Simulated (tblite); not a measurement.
Species: C₆H₇NS.
Z-matrix (Å and degrees, GFN2-xTB geometry), rows numbered from 1:
```
C 
S   1  1.8157
C   2  1.7612  1  103.82
C   3  1.3953  2  117.44  1   179.24
C   4  1.3810  3  119.02  2   179.78
C   5  1.3886  4  118.39  3     0.23
N   6  1.3207  5  122.79  4    -0.18
C   7  1.3187  6  119.10  5    -0.00
H   1  1.0860  2  105.50  3  -179.22
H   1  1.0861  2  109.92  3   -60.75
H   1  1.0860  2  110.11  3    62.32
H   4  1.0799  3  119.56  2    -0.23
H   5  1.0788  4  120.83  3  -179.85
H   6  1.0815  5  121.50  4   179.77
H   8  1.0803  3  122.07  2     0.04
```

Computed geometry: GFN2-xTB, gas phase.

Take the most abundant isotopes and a rigid rotor. The values belong to one conformer with, in the numbering `[CH3:1][S:2][c:3]1[cH:4][cH:5][cH:6][n:7][cH:8]1`, C1–S2–C3–C4 179°.

Q: Give the principal moments of inertia and the rotational constants in MHz.

A: Ia = 116.36, Ib = 423.05, Ic = 536.15 u·Å²; 505379 MHz·u·Å²/I gives A = 4343, B = 1195, C = 942.6 MHz.

Q: What kind of rotor is it?

A: An asymmetric top. Ray's parameter κ = (2B − A − C)/(A − C) = -0.852; −1 is the prolate and +1 the oblate limit.

Q: What does the inertial defect say?

A: Not planar: Δ = Ic − Ia − Ib = -3.25 u·Å². For a rigid frame Δ = −2 Σ m c², so Σ m c² = 1.63 u·Å² lies off the ab plane, practically all of it from hydrogen. The atom farthest from that plane is 0.91 Å away.

Q: Give the coordinates in the principal-axis frame, origin at the centre of mass.

A: The sense of each axis is arbitrary; atoms in the order of the calculation.
```tsv
atom	mass (u)	a (Å)	b (Å)	c (Å)
C1	12.000	-2.664	0.987	0.011
S2	31.972	-1.833	-0.628	-0.006
C3	12.000	-0.120	-0.220	-0.001
C4	12.000	0.793	-1.275	0.005
C5	12.000	2.144	-0.993	0.004
C6	12.000	2.540	0.338	0.002
N7	14.003	1.680	1.340	-0.003
C8	12.000	0.388	1.077	-0.006
H9	1.008	-3.727	0.766	0.023
H10	1.008	-2.389	1.535	0.907
H11	1.008	-2.413	1.544	-0.887
H12	1.008	0.430	-2.293	0.010
H13	1.008	2.875	-1.786	0.006
H14	1.008	3.585	0.617	0.004
H15	1.008	-0.255	1.945	-0.012
```

Q: List the rotational levels J(Ka,Kc) to J = 4 (K).

A: Above 0(0,0), as E/k:
J = 1: 1(0,1) 0.103, 1(1,1) 0.254, 1(1,0) 0.266
J = 2: 2(0,2) 0.307, 2(1,2) 0.447, 2(1,1) 0.483, 2(2,1) 0.936, 2(2,0) 0.937
J = 3: 3(0,3) 0.612, 3(1,3) 0.736, 3(1,2) 0.808, 3(2,2) 1.244, 3(2,1) 1.248, 3(3,1) 2.030, 3(3,0) 2.030
J = 4: 4(0,4) 1.015, 4(1,4) 1.121, 4(1,3) 1.241, 4(2,3) 1.654, 4(2,2) 1.664, 4(3,2) 2.442, 4(3,1) 2.442, 4(4,1) 3.541, 4(4,0) 3.541
The levels of one J sum to (2J + 1)J(J + 1)(A + B + C)/3.

Q: Estimate the classical rotational partition function at 100 K, 200 K and 298.15 K.

A: Point group Cs, symmetry number σ = 1; q = (√π/σ)·√((kT/h)³/(ABC)), k/h = 20836.6 MHz/K: 76200 at 100 K, 216000 at 200 K, 392000 at 298.15 K.

Its GFN2-xTB frequencies are all real (lowest 45 cm⁻¹). Zero-point vibration and centrifugal distortion are left out.

Wall times with 15 atoms in the input: GFN2-xTB harmonic vibrations run, 0.48 s; GFN2-xTB geometry optimisation, 0.56 s. They ran on one thread of Arm Neoverse V1. Each time covers all that its run computed. The hosts were shared, so the times are rough.
